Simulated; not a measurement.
Calculated with an electronic-structure code (gas phase, PBE0-D4/def2-TZVP geometries, no zero-point term in ΔE). CCSD(T)/CBS is the MP2 limit (def2-TZVPP, def2-QZVPP) plus CCSD(T) − MP2 in def2-TZVPP, frozen cores. This one scheme is used for every species. Functionals use def2-TZVPP. Each species was taken in one conformer, which may not be the lowest.

Consider the ligand exchange at a B–O bond: `CCOB(C)Cl` + `N=C=O` → `CB(Cl)N=C=O` + ethanol.

```json
{"level": "r2SCAN-D4", "ΔE (eV)": "0.43"}
{"level": "PBE0-D4", "ΔE (eV)": "0.39"}
{"level": "ωB97X-V", "ΔE (eV)": "0.44"}
{"level": "PBE0", "ΔE (eV)": "0.36"}
{"level": "HF/def2-TZVPP", "ΔE (eV)": "0.35"}
{"level": "MP2/def2-TZVPP", "ΔE (eV)": "0.43"}
{"level": "CCSD/def2-TZVPP", "ΔE (eV)": "0.44"}
{"level": "CCSD(T)/def2-TZVPP", "ΔE (eV)": "0.45"}
```

Problem. What does CCSD(T)/CBS give? (Estimate.)

Solution. The program gave: +0.45 eV. The listed levels differ from it by -0.02, -0.06, -0.01, -0.09, -0.10, -0.02, -0.01, 0.00 eV.

Largest T1 diagnostic among the species: 0.018.

The D4 term adds +0.05 eV with B3LYP and +0.03 eV with PBE0; it sums over pairs of atoms, weighted by their polarisabilities, and B3LYP, whose exchange is more repulsive, gets the larger term. In def2-TZVPP, CCSD(T) changes the Hartree–Fock value by +0.10 eV (the triples alone add +0.01 eV) and MP2 changes it by +0.07 eV.

B3LYP here is the variant with VWN-RPA as its local correlation; programs differ in this.

CCSD(T)/CBS has its own doubt, a few kJ/mol and more with outer-core shells, so smaller differences from it don't rank the levels.

Wall-clock times of runs on species here (4 to 14 atoms): PBE0-D4/def2-TZVPP single point (4 runs), 1.1 to 3.7 s each on 2 to 4 threads, plus one NVIDIA H100 GPU for one of the runs; PBE0-D4/def2-TZVP vibrational analysis (3 runs), 16 s to 2.2 min each on 2 to 4 threads. They ran on AMD EPYC 7R13 or Arm Neoverse V1 (where recorded). Some hosts and some GPUs were shared, so the times are rough. The program was a development build.
